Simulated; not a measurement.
Fm3+, 97 electrons, occupied as [Rn] 5f9.5 6d1 7s0.5 (fractional occupations, a model configuration).

Calculated with a radial shooting solver on a logarithmic mesh with Libxc functionals: Dirac Kohn-Sham, BLYP, spin-unpolarised, spherical densities, point nucleus; open shells fill j = l - 1/2 first.

Energy parts (Ry):
total: -69844.8908
kinetic: 90604.3167
electron-nucleus: -184764.2565
Hartree: 25438.1291
exchange-correlation: -1123.0801

Orbitals (lengths in bohr, moments of r in powers of bohr):
orbital  occ.  eigenvalue (Ry)      <r^2>  small-component weight
1s1/2       2        -10482.21  0.0002039                1.56e-01
2s1/2       2        -2024.740   0.002963                3.74e-02
2p1/2       2        -1956.312   0.002003                3.75e-02
2p3/2       4        -1525.790   0.003160                3.05e-02
3s1/2       2        -526.3466    0.01928                1.30e-02
3p1/2       2        -495.4896    0.01718                1.29e-02
3p3/2       4        -394.1184    0.02321                1.08e-02
3d3/2       4        -347.4109    0.01722                1.07e-02
3d5/2       6        -327.9772    0.01880                1.03e-02
4s1/2       2        -142.4446    0.08791                4.87e-03
4p1/2       2        -128.2596    0.08685                4.76e-03
4p3/2       4        -100.7351     0.1126                3.95e-03
4d3/2       4        -78.86142     0.1096                3.74e-03
4d5/2       6        -73.98656     0.1174                3.55e-03
4f5/2       6        -45.16394     0.1062                3.21e-03
4f7/2       8        -43.80976     0.1098                3.13e-03
5s1/2       2        -34.95733     0.3586                1.69e-03
5p1/2       2        -29.12434     0.3824                1.59e-03
5p3/2       4        -21.96647     0.4954                1.29e-03
5d3/2       4        -13.54436     0.5954                1.07e-03
5d5/2       6        -12.48016     0.6408                1.00e-03
6s1/2       2         -7.02385      1.666                4.33e-04
6p1/2       2         -5.21926      2.024                3.56e-04
6p3/2       4         -3.98162      2.790                2.58e-04
5f5/2       6         -3.18849      1.216                5.79e-04
5f7/2     3.5         -3.02466      1.283                5.53e-04
6d3/2       1         -2.00480      5.219                1.34e-04
7s1/2     0.5         -1.95859      8.958                8.45e-05
6d5/2       0         -1.90644      5.695                1.22e-04

The highest occupied level is 7s1/2 at -26.648 eV. Summed over all electrons, <r^2> = 53.54 bohr^2, which gives a Langevin (diamagnetic) susceptibility term of -42.4 x 10^-6 cm^3/mol. The density falls to 0.001 e/bohr^3 at r = 3.81 bohr.

Time and hardware: the calculation behind this took 0.26 s on one thread (processor not recorded).
